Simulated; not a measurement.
Total energies of Si(vinyl)(OAc)3 (C₈H₁₂O₆Si) from the program at PBE0-D4/def2-SVP, gas phase (1 Eh = 27.2114 eV = 2625.5 kJ/mol). The reference geometry is relaxed at PBE-D4/def2-SVP.

```xyz
27

Si    0.516    0.100   -0.237
C     2.049    1.109   -0.431
C     2.914    1.312    0.582
H     2.235    1.558   -1.422
H     2.746    0.876    1.581
H     3.823    1.925    0.455
O     0.405   -1.221   -1.321
C     0.450   -0.970   -2.660
C     0.273   -2.222   -3.476
O     0.615    0.152   -3.104
H     0.349   -1.987   -4.551
H    -0.714   -2.674   -3.252
H     1.039   -2.971   -3.190
O    -0.942    0.944   -0.497
C    -1.411    1.788    0.466
C    -2.783    2.308    0.131
O    -0.774    2.044    1.470
H    -3.081    3.085    0.856
H    -3.496    1.460    0.174
H    -2.807    2.702   -0.903
O     0.613   -0.640    1.287
C    -0.462   -1.133    1.977
C    -0.076   -1.522    3.380
O    -1.572   -1.215    1.495
H    -0.919   -2.033    3.876
H     0.188   -0.604    3.943
H     0.823   -2.169    3.371
```

```csv
state,geometry,energy (Eh)
charge 0 singlet,reference,-1051.48923
charge 1 doublet,reference,-1051.13853
charge -1 doublet,reference,-1051.46064
free Si atom (triplet),–,-289.15194
free C atom (triplet),–,-37.76066
free H atom (doublet),–,-0.50029
free O atom (triplet),–,-74.92490
```

Problem. Work out the vertical ionisation energy to the doublet.

Solution. E(charge 1 doublet) − E(charge 0 singlet) = -1051.13853 − (-1051.48923) = 0.35070 Eh = 9.54 eV. For comparison, −ε of the highest occupied level is 7.95 eV at this level, 1.59 eV less.

Problem. Work out the vertical electron affinity, to the doublet.

Solution. E(charge 0 singlet) − E(charge -1 doublet) = -1051.48923 − (-1051.46064) = -0.02859 Eh = -0.78 eV; negative, so the extra electron isn't bound. The basis lacks diffuse functions, which makes affinities too small.

Problem. Give the fundamental gap IE − EA, the Mulliken electronegativity (IE + EA)/2 and the hardness (IE − EA)/2.

Solution. From the values in Eh: IE − EA = 0.35070 − (-0.02859) = 0.37929 Eh = 10.32 eV; (IE + EA)/2 = 4.38 eV; (IE − EA)/2 = 5.16 eV. The HOMO–LUMO gap of the same run is 7.12 eV, 3.20 eV smaller than the fundamental gap.

Problem. What is the binding energy per atom against free atoms?

Solution. Atoms: 1 × (-289.15194) + 8 × (-37.76066) + 12 × (-0.50029) + 6 × (-74.92490) = -1046.79010 Eh. Binding: -1046.79010 − (-1051.48923) = 4.69913 Eh = 127.87 eV, or 4.74 eV for each of 27 atoms (no zero-point energy, no counterpoise term).

At PBE0-D4/def2-SVP the highest occupied level of the charge -1 doublet lies above zero (up to 2.36 eV). By energy differences it is unbound by 0.78 eV (vertical, to the charge 0 singlet, at PBE0-D4/def2-SVP) and held by the finite basis.

Cost: 3 timed runs behind this (PBE0-D4/def2-SVP single point; inputs of 27 atoms) took 11 to 21 s of wall time each, on 4 threads of Arm Neoverse V2. Launch command: `dft run in.yaml --threads 4 --pin off --events-out ev --progress --plain --max-ram 6963MiB`. The hosts were shared with other jobs. The program was a development build.
